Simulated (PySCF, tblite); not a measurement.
Isomers of C6H13PS. Level: GFN2-xTB in tblite, geometry and Hessian alike; calculated harmonic values, unscaled, isolated species. This tight-binding method is rough: wavenumbers can miss measured ones by several per cent, in bad cases by 10 to 20. Modes of hydrogen on phosphorus can be 10 to 20 % off. One conformer each.

Electronic energies: PBE0-D3(BJ)/def2-SVP at its own geometries (PySCF, gas phase).

| SMILES | electronic energy, lowest = 0 (kJ/mol) |
| --- | --- |
| C=C[P@H](=S)C(C)(C)C | 111.8 |
| C=C[P@@](C)(=S)C(C)C | 75.9 |
| CSCPC1CCC1 | 207.5 |
| C=C(C)P(C)CSC | 199.3 |
| C[C@@H]1CCCC[P@H]1=S | 0.0 |

Question: How do GFN2-xTB zero-point energies change the relative energies?

Answer: 
```tsv
SMILES	ZPE (kJ/mol)	of it from modes above 1550 cm⁻¹	electronic (kJ/mol)	with ZPE, lowest = 0 (kJ/mol)	lowest mode (cm⁻¹)	rings
C[C@@H]1CCCC[P@H]1=S	466.9	226.0	0.0	0.0	79	1
C=C[P@@](C)(=S)C(C)C	454.1	244.4	75.9	63.2	53	0
C=C[P@H](=S)C(C)(C)C	453.4	240.1	111.8	98.3	47	0
C=C(C)P(C)CSC	450.0	244.6	199.3	182.5	28	0
CSCPC1CCC1	456.9	228.4	207.5	197.6	28	1
```

The zero-point energies span 16.9 kJ/mol, from `C=C(C)P(C)CSC` to `C[C@@H]1CCCC[P@H]1=S`. The order is unchanged.

Question: And how do the electronic energies of GFN2-xTB itself compare?

Answer: `C[C@@H]1CCCC[P@H]1=S` 0.0; `C=C[P@@](C)(=S)C(C)C` 132.4; `C=C[P@H](=S)C(C)(C)C` 125.8; `C=C(C)P(C)CSC` 261.5; `CSCPC1CCC1` 211.8 kJ/mol, lowest = 0. Against the energies above, taken from the same isomer `C[C@@H]1CCCC[P@H]1=S`, the largest difference is 62.2 kJ/mol. The two levels were optimised apart and needn't hold the same conformer.

Question: What do entropy and thermal enthalpy add at 298.15 K and 1 bar (rigid rotor, harmonic oscillator, one conformer each)?

Answer: 
| SMILES | point group | symmetry number | S (J/(mol K)) | H − H(0) (kJ/mol) | ZPE + H − H(0) − TS (kJ/mol) |
| --- | --- | --- | --- | --- | --- |
| C[C@@H]1CCCC[P@H]1=S | C1 | 1 | 393.3 | 26.96 | 376.6 |
| C=C[P@@](C)(=S)C(C)C | C1 | 1 | 443.8 | 33.72 | 355.5 |
| C=C[P@H](=S)C(C)(C)C | C1 | 1 | 434.8 | 32.52 | 356.3 |
| C=C(C)P(C)CSC | C1 | 1 | 463.9 | 34.63 | 346.4 |
| CSCPC1CCC1 | C1 | 1 | 437.5 | 30.36 | 356.8 |

Wall-clock times with 21 atoms in the input: PBE0-D3(BJ)/def2-SVP geometry optimisation in PySCF (5 runs), 74 s to 3.5 min each. They ran on one thread of various Arm Neoverse and Intel Xeon processors. The hosts were shared, so the times are rough.
